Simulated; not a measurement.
All-electron atom: Ho2+ in [Xe] 4f11 (the NIST ground configuration). All-electron calculation, scalar-relativistic Kohn-Sham, OLYP, spin-polarised, spherical densities, finite nucleus; open shells are filled with parallel spins first (spin-orbit coupling, left out, can overturn this in heavy ions); Fermi nuclear charge, rms radius 5.2022 fm. Program: a radial shooting solver on a logarithmic mesh with Libxc functionals.

Normalised radial functions P(r) = r R(r), r in bohr:

```
   r/bohr * 6s down (the largest magnitude, 0.636, reaches the edge; | marks zero)
 0.001185                             |*
 0.001606                             |*
 0.002176                             |*
  0.00295                             | *
 0.003998                             | *
 0.005418                             | *
 0.007342                             | *
 0.009951                             | *
  0.01349                             | *
  0.01828                             |*
  0.02477                             *
  0.03357                           * |
   0.0455                          *  |
  0.06166                         *   |
  0.08357                           * |
   0.1124                             | *
   0.1523                             |    *
   0.2064                             |   *
   0.2797                           * |
   0.3791                     *       |
   0.5137                        *    |
   0.6962                             |    *
   0.9436                             |            *
    1.279                             |       *
    1.733                      *      |
    2.349        *                    |
    3.183  *                          |
    4.314         *                   |
    5.847                     *       |
    7.924                           * |
    10.74                             *
```

6s down (empty): eigenvalue -15.107 eV, 5 radial nodes at r = 0.0251, 0.0993, 0.258, 0.600, 1.53 bohr, <r> = 3.43 bohr, 90 % of the charge inside 4.87 bohr.

Cost: the run behind this took 0.38 s of wall time on one thread (processor not recorded).
